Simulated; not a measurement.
Spin states of CoF3, started trigonal planar. Each multiplicity (1, 3, 5) was relaxed separately from this start (or a copy with other small noise):

```xyz
4

Co    -0.0010    -0.0101    -0.0260
F      1.7822    -0.0106     0.0042
F     -0.8758     1.6055    -0.0085
F     -0.9054    -1.5847     0.0303
```

Charge 0. Energies are electronic, without zero-point terms. Only these multiplicities were tried. The multiplicity alone is fixed; the spatial state is the one that the search reached.

Results with r2SCAN/def2-TZVP (unrestricted):

```
state                          ΔE (kcal/mol)  <S²>  point group                                                bonding  Hessian
-----------------------------  -------------  ----  -----------  -----------------------------------------------------  -------
broken-symmetry M_S = 0 state           26.3  1.82          D3h                            same bonds, trigonal planar  minimum
triplet                                 19.3  2.43          C2v  same bonds, planar with angles of 106°, 107° and 147°  minimum
quintet                                  0.0  6.01          D3h                            same bonds, trigonal planar  minimum
```

- broken-symmetry M_S = 0 state: distances Co1–F2 1.706 Å, Co1–F3 1.706 Å, Co1–F4 1.706 Å; angles at Co1 120, 120, 120°.
- triplet: distances Co1–F2 1.708 Å, Co1–F3 1.703 Å, Co1–F4 1.702 Å; angles at Co1 106, 107, 147°.
- quintet: distances Co1–F2 1.724 Å, Co1–F3 1.724 Å, Co1–F4 1.724 Å; angles at Co1 120, 120, 120°.

broken-symmetry M_S = 0 state: With <S²> = 1.82, this M_S = 0 solution mixes singlet and higher spin states and is not a pure singlet.
triplet: <S²> is 2.43 against 2.00 for a pure state, so the energy is that of a mixture of spin states.
